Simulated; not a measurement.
A nudged elastic band was laid between two geometries of BrH + H6N2Si (11 atoms, charge 0, multiplicity 1).

Method: RKS BHLYP-D4/def2-SVP.

```yaml
movable_images: 9
climbing_image: yes
spring: 5.0 eV/Å²
optimiser: quadratic models (default)
start_path: through a guess of the saddle point
force_threshold: 0.05 eV/Å
iteration_limit: 60
end_points: relaxed
```

Initial state:

```xyz
11
Properties=species:S:1:pos:R:3
Si 0.002 0.219 -0.313
H 0.386 0.034 1.120
H 1.257 0.562 -1.031
N -1.053 1.522 -0.658
H -1.995 1.557 -0.308
H -0.705 2.430 -0.913
N -0.777 -1.250 -0.713
H -0.579 -2.107 -0.225
H -1.161 -1.413 -1.628
Br 0.614 -3.051 2.292
H 0.586 -1.644 2.099
```

Final state:

```xyz
11
Properties=species:S:1:pos:R:3
Si 0.483 -0.103 -0.714
H -1.636 -1.088 1.740
H 1.105 0.248 -2.005
N -0.415 1.257 -0.227
H -0.948 1.239 0.628
H -0.108 2.186 -0.460
N -0.542 -1.466 -0.640
H -0.177 -2.393 -0.505
H -1.445 -1.463 -1.088
Br 2.219 -0.670 0.603
H -1.962 -0.887 2.391
```

(1) What changes between the two ends?

(2) What energy profile does the band end with?

(3) What is the geometry of the highest image?

(4) What are the harmonic wavenumbers there?

The band took 27 iterations and of the order of 29 core-minutes.

Answers

(1) Bonds broken: Si1–H2, Br10–H11. Bonds formed: Si1–Br10, H2–H11. BrH + H6N2Si becomes BrH5N2Si + H2.

(2) It converged. The highest image is number 3 of 0 to 10, 113.9 kJ/mol above the first end and 194.9 kJ/mol above the last; the last end lies 81.0 kJ/mol below the first. A vibrational analysis at the climbing image gives one clearly imaginary mode, 486i cm⁻¹: a first-order saddle point. The orbitals stay closed-shell, which can raise the energy where a bond breaks towards radicals; this wasn't checked here.

| image | path coordinate (Å) | energy (kJ/mol) | Si1–H2 (Å) | Br10–H11 (Å) | Si1–Br10 (Å) |
| --- | --- | --- | --- | --- | --- |
| 0 | 0.00 | 0.0 | 1.50 | 1.42 | 4.23 |
| 1 | 1.04 | 0.7 | 1.50 | 1.42 | 4.02 |
| 2 | 2.09 | 19.8 | 1.51 | 1.45 | 3.41 |
| 3 | 3.13 | 113.9 | 1.80 | 2.01 | 2.89 |
| 4 | 4.11 | 43.8 | 2.38 | 2.34 | 2.45 |
| 5 | 5.09 | -39.2 | 2.97 | 2.58 | 2.30 |
| 6 | 6.08 | -73.4 | 3.71 | 2.84 | 2.26 |
| 7 | 7.06 | -78.2 | 4.19 | 3.27 | 2.26 |
| 8 | 8.04 | -78.2 | 4.02 | 3.28 | 2.26 |
| 9 | 9.02 | -79.1 | 3.39 | 3.81 | 2.25 |
| 10 | 10.00 | -81.0 | 3.39 | 4.55 | 2.25 |

(3) 
```xyz
11
Properties=species:S:1:pos:R:3:forces:R:3
Si 0.041 -0.170 -0.193 -0.01 -0.02 0.01
H -0.184 0.116 1.567 -0.01 0.03 -0.01
H 1.454 0.117 -0.384 -0.01 0.00 -0.01
N -0.789 1.268 -0.568 0.04 0.01 0.00
H -1.788 1.381 -0.531 0.00 -0.01 0.01
H -0.307 2.150 -0.605 -0.02 0.01 -0.01
N -0.919 -1.432 -0.728 0.00 0.01 0.00
H -0.722 -2.387 -0.482 0.00 0.00 0.00
H -1.718 -1.279 -1.320 0.00 0.00 -0.01
Br 1.276 -2.296 1.319 0.00 0.00 0.00
H 0.230 -0.609 1.649 0.01 -0.03 0.00
```

(4) 486i, 184, 188, 234, 289, 343, 382, 432, 439, 545, 734, 778, 845, 894, 911, 934, 950, 1015, 1398, 1552, 1601, 2435, 3086, 3688, 3698, 3798, 3812 cm⁻¹.

Run time: 7.8 min on 4 threads of Arm Neoverse V1, with other jobs on the host, peak memory 0.3 GiB.
